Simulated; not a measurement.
Correlation energies from several functionals, in hartree. Species: Kr33+ [He] 2s1; Ga+ [Ar] 3d10 4s2; Au [Xe] 4f14 5d10 6s1; Sr [Kr] 5s2. All-electron calculation, non-relativistic Kohn-Sham, PBE, spin-polarised, spherical densities, point nucleus. Program: a radial shooting solver on a logarithmic mesh with Libxc functionals. Every spin shell is full or empty, so the densities are truly spherical. Functionals are evaluated on that one density, not self-consistently.

functional	Kr33+	Ga+	Au	Sr
PW92	-0.33930	-2.7139	-8.2048	-3.4411
PZ	-0.33967	-2.7101	-8.2108	-3.4395
Wigner	-0.11927	-1.5957	-4.2593	-1.9973
Chachiyo	-0.33635	-2.6731	-8.1138	-3.3924
PBEsol	-0.077891	-1.6411	-5.4097	-2.1136
P86	-0.22124	-1.6283	-5.4294	-2.1122
AM05	-0.29715	-2.5003	-7.7298	-3.1806
OP (B88)	-0.090366	-1.4037	-4.1983	-1.7662
revTPSS	-0.059201	-1.4585	-4.8715	-1.8827
SCAN	-0.062580	-1.4501	-4.8744	-1.8560
B95	-0.12073	-1.7215	-5.9813	-2.2314
Tao-Mo	-0.041686	-1.3664	-4.7245	-1.7687

Timing: 4 timed runs behind this took 0.07 to 0.28 s of wall time each, on one thread (processor not recorded).
